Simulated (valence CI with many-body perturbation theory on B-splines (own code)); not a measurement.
Cn LXXXII: magnetic and hyperfine properties of the levels

Calculated by valence CI with perturbative core correlation (CI+MBPT): three valence electrons over a frozen Dirac-Fock core [Ar] 3d10, a basis of 11 s, 11 p, 10 d, 8 f, 5 g, 2 h functions for each j, with the one-electron correlation potential Σ1 (screened to all orders), the two-electron term Σ2, the three-electron term Σ3, Breit, model QED; selected single and double excitations, second order for the rest, scaled by the run's own slope (own B-spline code, finite nucleus).

No measured spectrum was set against this ion. As an estimate, large intervals hold to a few tenths of a per cent, small ones and those within an open d or f shell to about a per cent. The list stops below the first excitations out of the core. The start configuration was taken from a lighter ion of the sequence.

A/g_I is the dipole constant over the nuclear g factor μ/I (μ in nuclear magnetons, uniformly magnetised nucleus), B/Q the quadrupole constant per barn. Both hold the static response of the core; the bare values leave it out. Large factors of s and p1/2 electrons are usually good to 5 to 10 %; those of open d and f shells near neutrality can be off by tens of per cent, and small factors of p3/2, d and f electrons come from cancelling terms and can be off by a factor of two or in sign, in half-filled shells by more. B is blank for J = 1/2, where it vanishes, and for nearly pure S terms. Energies count from the lowest level.

Levels are named by their leading jj configuration (3d3/2^4 stands for four electrons in 3d with j = 3/2), which in mixed levels can hold well under half, so a name can repeat and another be missing. Letters in brackets count levels of one name in rising energy.

```csv
Level,E (eV),g,A/g_I (MHz),A/g_I bare,B/Q (MHz/b),B/Q bare
(4s^2 4p1/2) J=1/2,0.0,0.643,9420000,9200000,,
(4s 4p1/2^2) J=1/2,210.7,2.018,2.15e+07,2.10e+07,,
(4s^2 4p3/2) J=3/2,964.7,1.319,307000,295000,741000,726000
(4s 4p1/2 4p3/2) J=3/2 [a],1148.6,1.607,3790000,3690000,612000,599000
(4s 4p1/2 4p3/2) J=5/2,1164.9,1.321,6370000,6210000,674000,660000
(4s 4p1/2 4p3/2) J=3/2 [b],1184.4,1.018,931000,905000,330000,323000
(4s 4p1/2 4p3/2) J=1/2,1187.6,1.305,-9780000,-9560000,,
(4s^2 4d3/2) J=3/2,1273.4,0.795,122000,123000,148000,146000
(4p1/2^2 4p3/2) J=3/2,1394.3,1.303,408000,391000,698000,683000
(4s 4p1/2 4d3/2) J=3/2 [a],1441.4,0.515,-1450000,-1410000,136000,134000
(4s^2 4d5/2) J=5/2,1443.0,1.188,85200,85300,132000,129000
(4s 4p1/2 4d3/2) J=5/2,1457.5,1.005,6270000,6130000,108000,108000
(4s 4p1/2 4d3/2) J=1/2,1480.8,0.424,-1.01e+07,-9810000,,
(4s 4p1/2 4d3/2) J=3/2 [b],1485.9,1.226,5680000,5540000,92200,90900
(4s 4p1/2 4d5/2) J=5/2 [a],1628.6,1.349,1740000,1700000,125000,122000
(4s 4p1/2 4d5/2) J=7/2,1642.0,1.225,4430000,4330000,73500,71600
(4s 4p1/2 4d5/2) J=5/2 [b],1652.1,1.033,169000,169000,125000,122000
(4s 4p1/2 4d5/2) J=3/2,1654.6,1.121,-6010000,-5860000,67300,65800
(4p1/2^2 4d3/2) J=3/2,1681.8,0.781,158000,155000,142000,140000
(4s^2 4f5/2) J=5/2,1749.5,0.845,25200,30100,44500,39800
(4s^2 4f7/2) J=7/2,1806.1,1.131,58900,59800,48200,40000
(4p1/2^2 4d5/2) J=5/2,1866.9,1.184,-14000,-8070,111000,108000
(4s 4p1/2 4f5/2) J=5/2 [a],1932.5,0.694,-1140000,-1100000,41600,37000
(4s 4p1/2 4f5/2) J=7/2,1946.6,0.985,4410000,4300000,-2090,-5790
(4s 4p1/2 4f5/2) J=5/2 [b],1954.9,1.058,2890000,2820000,63900,59800
(4s 4p1/2 4f5/2) J=3/2,1955.6,0.650,-6140000,-5980000,6340,4090
(4s 4p1/2 4f7/2) J=7/2 [a],1992.5,1.220,888000,870000,38000,29900
(4s 4p1/2 4f7/2) J=9/2,2006.7,1.174,3460000,3380000,-15600,-22500
(4s 4p1/2 4f7/2) J=7/2 [b],2011.0,1.048,173000,172000,77500,69700
(4s 4p1/2 4f7/2) J=5/2,2013.9,1.067,-4260000,-4150000,11200,5490
(4s 4p3/2^2) J=5/2,2121.9,1.445,4570000,4460000,74200,72700
(4s 4p3/2^2) J=1/2,2151.4,1.962,2.16e+07,2.11e+07,,
(4s 4p3/2^2) J=3/2,2156.5,1.187,-3940000,-3850000,-57500,-56400
(4p1/2^2 4f5/2) J=5/2,2170.0,0.843,41600,42800,18700,14400
(4p1/2^2 4f7/2) J=7/2,2230.4,1.131,14500,19900,13200,5590
(4p1/2 4p3/2^2) J=3/2,2350.0,1.447,-1410000,-1390000,16000,15700
(4p1/2 4p3/2^2) J=5/2,2352.5,1.180,2260000,2200000,15100,14800
(4p1/2 4p3/2^2) J=1/2,2367.1,0.652,9510000,9280000,,
(4s 4p3/2 4d3/2) J=3/2 [a],2421.9,1.260,2010000,1960000,5100,4110
(4s 4p3/2 4d3/2) J=1/2 [a],2422.5,2.183,9760000,9510000,,
```

The calculation behind this needed 88 s on one thread of Arm Neoverse V2. The host was shared with other jobs.
